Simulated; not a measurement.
A nudged elastic band was laid between two geometries of AlFH4N2 + H2 (10 atoms, charge 0, multiplicity 1).

Method: RKS PBE-D4/6-31G* in the program.

```yaml
movable_images: 7
climbing_image: yes
spring: 5.0 eV/Å²
optimiser: quadratic models (default)
start_path: through a guess of the saddle point
force_threshold: 0.05 eV/Å
iteration_limit: 60
end_points: relaxed
```

Image 0:

```xyz
10
Properties=species:S:1:pos:R:3
Al 0.175 0.378 0.087
N 0.136 0.098 1.848
H -0.719 0.045 2.398
H 0.951 -0.070 2.435
N 1.692 0.530 -0.833
H 2.628 0.510 -0.435
H 1.734 0.630 -1.846
F -1.278 0.523 -0.727
H -0.110 -3.233 1.382
H -0.068 -2.483 1.461
```

Image 8:

```xyz
10
Properties=species:S:1:pos:R:3
Al 0.145 -0.704 -0.103
N 0.067 -0.358 1.936
H -0.731 0.229 2.207
H 0.939 0.151 2.137
N 1.698 0.205 -0.446
H 2.421 -0.291 -0.972
H 1.659 1.161 -0.810
F -1.316 0.063 -0.493
H 0.209 -2.313 -0.187
H 0.048 -1.214 2.503
```

Question: Which bonds break or form, and what moves?

Answer: Bonds broken: H9–H10. Bonds formed: Al1–H9, N2–H10. AlFH4N2 + H2 becomes AlFH6N2.

Question: Give the energies along the band, and the barrier.

Answer: It converged. The highest image is number 5 of 0 to 8, 0.69 eV above the first end and 1.36 eV above the last; the last end lies 0.67 eV below the first. A vibrational analysis at the climbing image gives one clearly imaginary mode, 1108i cm⁻¹: a first-order saddle point. The orbitals stay closed-shell, which can raise the energy where a bond breaks towards radicals; this wasn't checked here.

```tsv
image	path coordinate (Å)	energy (eV)	H9–H10 (Å)	Al1–H9 (Å)	N2–H10 (Å)
0	0.00	0.00	0.76	3.85	2.62
1	0.54	0.00	0.76	3.54	2.65
2	1.08	0.01	0.76	3.20	2.65
3	1.62	0.05	0.76	2.71	2.43
4	2.16	0.26	0.79	2.24	1.95
5	2.71	0.69	1.02	1.86	1.42
6	3.52	-0.34	1.99	1.64	1.03
7	4.34	-0.60	2.64	1.62	1.03
8	5.16	-0.67	2.91	1.61	1.03
```

Question: What is the geometry of the highest image?

Answer: 
```xyz
10
Properties=species:S:1:pos:R:3:forces:R:3
Al 0.136 -0.188 0.105 -0.01 -0.01 0.00
N 0.118 -0.326 2.008 0.00 0.00 0.00
H -0.727 -0.071 2.529 0.00 0.00 0.00
H 0.945 -0.125 2.581 0.00 0.00 0.00
N 1.667 0.340 -0.664 0.00 0.00 0.00
H 2.592 0.069 -0.332 0.00 0.00 0.00
H 1.712 0.538 -1.664 0.01 0.00 0.00
F -1.326 0.280 -0.563 0.00 0.00 0.00
H -0.011 -2.014 0.424 0.01 0.00 -0.01
H 0.035 -1.574 1.346 -0.01 0.02 0.00
```

Question: What are the harmonic wavenumbers there?

Answer: 1108i, 125, 159, 209, 272, 299, 315, 489, 593, 636, 642, 715, 786, 834, 903, 1440, 1523, 1567, 1672, 1725, 3429, 3489, 3537, 3581 cm⁻¹.

Run time: 5.2 min on 1 thread of Arm Neoverse V1 (shared host), peak memory 0.12 GiB.
